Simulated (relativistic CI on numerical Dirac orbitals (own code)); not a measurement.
**Inner-shell lines of Es⁸⁵⁺**

Computed by Dirac-Coulomb-Breit CI, KLI orbitals optimised for each configuration, QED by a radiative potential, unscaled Slater integrals (own radial code, finite nucleus).

Configurations in the expansion (outside the closed core 1s2 2s2): 2p6 3s2 3p2, 2p5 3s2 3p2 3d, 2p5 3s2 3p2 4s, 2p5 3s2 3p2 4d, 2p5 3s 3p3 4s, 2p6 3s 3p3. Levels of other configurations are missing.

The table holds the strongest lines. The upper levels have an inner-shell vacancy. Auger decay, open to those above the ionisation limit, is not computed, and radiative decays to configurations outside the model are missing too. Absolute energies can be off by a few tenths of a per cent, so close lines can change order. LS names give the leading component, which can be well under half, for lower levels too. Brackets number the levels in order of energy.

| λ (Å) | Upper | Lower | A (s⁻¹) | gA (s⁻¹) |
| --- | --- | --- | --- | --- |
| 0.731209 | 2p5 3s2 3p2 3d 3D°_3 [67] | 2p6 3s2 3p2 1D_2 [3] | 2.08e+15 | 1.45e+16 |
| 0.730934 | 2p5 3s2 3p2 3d 3D°_3 [104] | 2p6 3s2 3p2 3P_2 [6] | 3.16e+15 | 2.21e+16 |
| 0.7309 | 2p5 3s2 3p2 3d 3P°_2 [66] | 2p6 3s2 3p2 3P_1 [2] | 3.83e+15 | 1.92e+16 |
| 0.730552 | 2p5 3s2 3p2 3d 3D°_1 [23] | 2p6 3s2 3p2 3P_0 [1] | 9.02e+15 | 2.71e+16 |
| 0.729975 | 2p5 3s2 3p2 3d 1F°_3 [72] | 2p6 3s2 3p2 1D_2 [3] | 5.82e+15 | 4.07e+16 |
| 0.729838 | 2p5 3s2 3p2 3d 3P°_2 [70] | 2p6 3s2 3p2 3P_1 [2] | 3.54e+15 | 1.77e+16 |
| 0.72974 | 2p5 3s2 3p2 3d 1D°_2 [74] | 2p6 3s2 3p2 1D_2 [3] | 7.81e+15 | 3.91e+16 |
| 0.7297 | 2p5 3s2 3p2 3d 3D°_1 [71] | 2p6 3s2 3p2 3P_1 [2] | 7.69e+15 | 2.31e+16 |
| 0.729682 | 2p5 3s2 3p2 3d 3D°_3 [110] | 2p6 3s2 3p2 3P_2 [6] | 3.27e+15 | 2.29e+16 |
| 0.729642 | 2p5 3s2 3p2 3d 1P°_1 [75] | 2p6 3s2 3p2 1D_2 [3] | 7.83e+15 | 2.35e+16 |
| 0.729436 | 2p5 3s2 3p2 3d 1P°_1 [115] | 2p6 3s2 3p2 1S_0 [7] | 8.42e+15 | 2.53e+16 |
| 0.729319 | 2p5 3s2 3p2 3d 3P°_0 [73] | 2p6 3s2 3p2 3P_1 [2] | 7.72e+15 | 7.72e+15 |
| 0.72908 | 2p5 3s2 3p2 3d 3P°_2 [112] | 2p6 3s2 3p2 3P_2 [6] | 8.05e+15 | 4.02e+16 |
| 0.72887 | 2p5 3s2 3p2 3d 3P°_1 [113] | 2p6 3s2 3p2 3P_2 [6] | 7.99e+15 | 2.40e+16 |
| 0.727679 | 2p5 3s2 3p2 3d 3D°_3 [116] | 2p6 3s2 3p2 3P_2 [6] | 2.02e+15 | 1.41e+16 |
| 0.557854 | 2p5 3s2 3p2 3d 3D°_2 [219] | 2p6 3s2 3p2 1D_2 [3] | 2.63e+15 | 1.32e+16 |
| 0.55773 | 2p5 3s2 3p2 3d 3D°_1 [218] | 2p6 3s2 3p2 3P_1 [2] | 6.14e+15 | 1.84e+16 |
| 0.557671 | 2p5 3s2 3p2 3d 3G°_3 [221] | 2p6 3s2 3p2 1D_2 [3] | 5.75e+15 | 4.02e+16 |
| 0.557582 | 2p5 3s2 3p2 3d 3D°_1 [129] | 2p6 3s2 3p2 3P_0 [1] | 7.34e+15 | 2.20e+16 |
| 0.557532 | 2p5 3s2 3p2 3d 3D°_2 [219] | 2p6 3s2 3p2 3P_1 [2] | 3.45e+15 | 1.73e+16 |
| 0.557029 | 2p5 3s2 3p2 3d 3P°_2 [222] | 2p6 3s2 3p2 1D_2 [3] | 3.55e+15 | 1.77e+16 |
| 0.556923 | 2p5 3s2 3p2 3d 3P°_1 [223] | 2p6 3s2 3p2 1D_2 [3] | 6.93e+15 | 2.08e+16 |
| 0.556878 | 2p5 3s2 3p2 3d 3F°_2 [337] | 2p6 3s2 3p2 3P_2 [6] | 5.42e+15 | 2.71e+16 |
| 0.556867 | 2p5 3s2 3p2 3d 3P°_1 [338] | 2p6 3s2 3p2 3P_2 [6] | 7.02e+15 | 2.11e+16 |
| 0.556708 | 2p5 3s2 3p2 3d 3P°_2 [222] | 2p6 3s2 3p2 3P_1 [2] | 3.76e+15 | 1.88e+16 |
| 0.556699 | 2p5 3s2 3p2 3d 3D°_1 [341] | 2p6 3s2 3p2 1S_0 [7] | 7.15e+15 | 2.15e+16 |
| 0.556686 | 2p5 3s2 3p2 3d 3D°_3 [339] | 2p6 3s2 3p2 3P_2 [6] | 7.78e+15 | 5.45e+16 |
| 0.556577 | 2p5 3s2 3p2 3d 3F°_2 [340] | 2p6 3s2 3p2 3P_2 [6] | 2.07e+15 | 1.04e+16 |
| 0.556019 | 2p5 3s2 3p2 3d 3F°_3 [225] | 2p6 3s2 3p2 1D_2 [3] | 1.89e+15 | 1.32e+16 |
| 0.449353 | 2p5 3s2 3p2 4d 3G°_3 [397] | 2p6 3s2 3p2 1D_2 [3] | 1.26e+15 | 8.84e+15 |
| 0.449285 | 2p5 3s2 3p2 4d 3F°_2 [398] | 2p6 3s2 3p2 1D_2 [3] | 1.67e+15 | 8.33e+15 |
| 0.449193 | 2p5 3s2 3p2 4d 3D°_2 [396] | 2p6 3s2 3p2 3P_1 [2] | 1.63e+15 | 8.14e+15 |
| 0.448691 | 2p5 3s2 3p2 4d 3P°_2 [454] | 2p6 3s2 3p2 3P_2 [6] | 2.22e+15 | 1.11e+16 |
| 0.448673 | 2p5 3s2 3p2 4d 3D°_3 [455] | 2p6 3s2 3p2 3P_2 [6] | 2.30e+15 | 1.61e+16 |
| 0.447986 | 2p5 3s2 3p2 4d 3F°_3 [402] | 2p6 3s2 3p2 1D_2 [3] | 1.04e+15 | 7.30e+15 |

Time and hardware: the run behind this took 1.4 s of wall time on one thread (processor not recorded).
